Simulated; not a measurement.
Question: All-electron atom: the rutherfordium ion Rf+ in [Rn] 5f14 6d1 7s2. Method: scalar-relativistic Kohn-Sham, LDA (Slater exchange, Perdew-Wang correlation), spin-polarised, spherical densities, finite nucleus; open shells are filled with parallel spins first (spin-orbit coupling, left out, can overturn this in heavy ions); Fermi nuclear charge, rms radius 5.95 fm (estimated from 0.836 A^(1/3) + 0.57 fm); computed with a radial shooting solver on a logarithmic mesh with Libxc functionals. Some entries of the table are withheld. Estimate them.

orbital  occ.  eigenvalue (eV)  <1/r> (bohr^-1)
1s down     1        -157541.0            156.1
1s up       1        -157541.0            156.1
2s up       1        -30966.36            36.89
2s down     1        -30966.35            36.89
2p up       3        -24415.67            28.35
2p down     3        -24415.65            28.35
3s up       1        -8120.702            13.39
3s down     1        -8120.697            13.39
3p up       3        -6350.540            11.04
3p down     3        -6350.536            11.04
3d up       5        -5098.025            10.07
3d down     5        -5098.016            10.07
4s up       1        -2218.164            5.873
4s down     1        -2218.153            5.873
4p up       3        -1643.094            4.961
4p down     3        -1643.082            4.961
4d up       5        -1166.052            4.465
4d down     5        -1166.039            4.465
4f up       7        -695.9044            4.123
4f down     7        -695.8928            4.123
5s up       1        -532.3136            2.749
5s down     1        -532.2898            2.749
5p up       3        -344.8116            2.306
5p down     3        -344.7906            2.306
5d up       5        -177.8954            1.945
5d down     5        -177.8705            1.945
6s up       1         -86.0087            1.172
6s down     1         -85.8301            1.174
6p up       3         -42.1971           0.8908
6p down     3         -41.8461           0.8934
5f up       7              (1)              (2)
5f down     7              (3)              (4)
7s up       1         -12.9599           0.4177
7s down     1         -12.4953           0.4136
6d up       1          -9.9200           0.5261
6d down     0          -9.4166           0.5238

Answer: 
(1) 5f up eigenvalue (eV): -26.1187
(2) 5f up <1/r> (bohr^-1): 1.407
(3) 5f down eigenvalue (eV): -26.0140
(4) 5f down <1/r> (bohr^-1): 1.409

Run time: the calculation behind this took 0.38 s (wall time) on one thread (processor not recorded).
